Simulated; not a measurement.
All-electron atom: No LXXXVIII in [Ne] 3s2 3p3.

All-electron calculation, Dirac Kohn-Sham, relativistic LDA (MacDonald-Vosko exchange, VWN5 correlation), spin-unpolarised, spherical densities, finite nucleus; open shells fill j = l - 1/2 first; Fermi nuclear charge, rms radius 5.9 fm (estimated from 0.836 A^(1/3) + 0.57 fm). Program: a radial shooting solver on a logarithmic mesh with Libxc functionals.

Energy parts (eV):
total: -705214.14
kinetic: 987790.74
electron-nucleus: -1740129.26
Hartree: 51382.80
exchange-correlation: -4258.42

Orbitals (lengths in bohr, moments of r in powers of bohr; r(max) is where P^2 peaks):
orbital,occ.,eigenvalue (eV),<1/r>,<r>,r(max)
1s1/2,2,-157049.6,148.5,0.01169,0.006683
2s1/2,2,-37356.40,38.91,0.04768,0.04119
2p1/2,2,-36585.83,38.90,0.03792,0.02836
2p3/2,4,-30087.15,25.91,0.04921,0.03848
3s1/2,2,-14945.61,14.99,0.1185,0.1131
3p1/2,2,-14662.90,14.91,0.1096,0.1033
3p3/2,1,-12877.02,11.30,0.1267,0.1210

The highest occupied level is 3p3/2 at -12877.0 eV. Summed over all electrons, <r^2> = 0.1008 bohr^2, which gives a Langevin (diamagnetic) susceptibility term of -0.0798 x 10^-6 cm^3/mol. For comparison, the ionisation energy in NIST's Atomic Spectra Database is 12980 eV (theoretical). In exact Kohn-Sham theory the highest level is minus the ionisation energy, but local and semilocal functionals leave it too shallow, through self-interaction and a potential that decays too fast; potentials with the right tail come closer.

Beside tabulated values, note that spin-unpolarised runs miss the spin-polarisation part of the exchange energy of open shells.

Cost: the calculation behind this took 0.04 s of wall time on one thread (processor not recorded).
